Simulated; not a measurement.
A nudged elastic band was laid between two geometries of GeH4O2 + H2 (9 atoms, charge 0, multiplicity 1).

All numbers below come from RKS r2SCAN-D4/def2-SVP.

```yaml
movable_images: 7
climbing_image: yes
spring: 5.0 eV/Å²
optimiser: quadratic models (default)
start_path: through a guess of the saddle point
force_threshold: 0.05 eV/Å
iteration_limit: 60
end_points: relaxed
```

First end point:

```xyz
9
Properties=species:S:1:pos:R:3
Ge -0.328 0.405 -0.078
O 0.247 0.226 1.602
H -0.485 0.114 2.225
H 0.959 0.683 -0.860
H -1.427 1.467 -0.196
O -1.136 -1.091 -0.598
H -0.538 -1.852 -0.570
H 0.861 -2.972 1.880
H 0.768 -2.218 1.845
```

Last end point:

```xyz
9
Properties=species:S:1:pos:R:3
Ge 0.445 -0.086 -0.207
O -0.550 -0.690 2.561
H -1.049 -1.054 1.805
H 0.707 0.034 -1.725
H 0.018 1.271 0.360
O -0.877 -1.307 -0.035
H -1.472 -1.307 -0.797
H 1.670 -0.674 0.490
H 0.030 -1.427 2.795
```

Task: Which bonds break or form, and what moves?

Result: Bonds broken: Ge1–O2, H8–H9. Bonds formed: Ge1–H8, O2–H9. GeH4O2 + H2 becomes GeH4O + H2O.

Task: Give the energies along the band, and the barrier.

Result: It converged. The highest image is number 5 of 0 to 8, 1.76 eV above the ends, which have the same energy within 2 meV. The profile has 2 maxima (images 3, 5) with wells between them (image 4): this band takes more than one step, which may be the mechanism or a detour left from its start path. Neighbouring images differ by up to 1.7 eV, so the band resolves the path poorly. A vibrational analysis at the climbing image gives one clearly imaginary mode, 1178i cm⁻¹: a first-order saddle point. The orbitals stay closed-shell, which can raise the energy where a bond breaks towards radicals; this wasn't checked here.

```csv
image,path coordinate (Å),energy (eV),Ge1–O2 (Å),H8–H9 (Å),Ge1–H8 (Å)
0,0.00,0.00,1.79,0.76,4.08
1,1.72,0.01,1.78,0.76,4.54
2,3.43,0.01,1.78,0.76,4.54
3,5.15,0.09,1.78,0.76,3.94
4,6.86,0.05,1.79,0.76,3.26
5,8.57,1.76,2.03,1.09,1.89
6,9.78,0.45,2.86,1.63,1.56
7,10.99,0.07,3.16,2.45,1.53
8,12.20,0.00,3.00,2.93,1.53
```

Task: What is the geometry of the highest image?

Result: 
```xyz
9
Properties=species:S:1:pos:R:3:forces:R:3
Ge 0.069 -0.292 0.003 0.00 0.00 0.00
O -0.318 -0.850 1.918 -0.01 0.01 0.00
H -0.375 -1.814 2.025 0.01 0.00 0.00
H 1.113 -0.968 -0.888 0.00 0.00 0.00
H -0.279 1.194 -0.118 0.00 0.00 0.00
O -1.353 -1.233 -0.586 0.00 -0.01 -0.01
H -2.178 -0.946 -0.172 0.00 0.01 0.01
H 1.469 0.097 1.206 0.00 0.00 0.00
H 0.773 -0.427 1.860 0.00 0.00 0.00
```

Time of the run: 10 min on 2 threads of Arm Neoverse V1, on a shared host, peak memory 0.15 GiB.
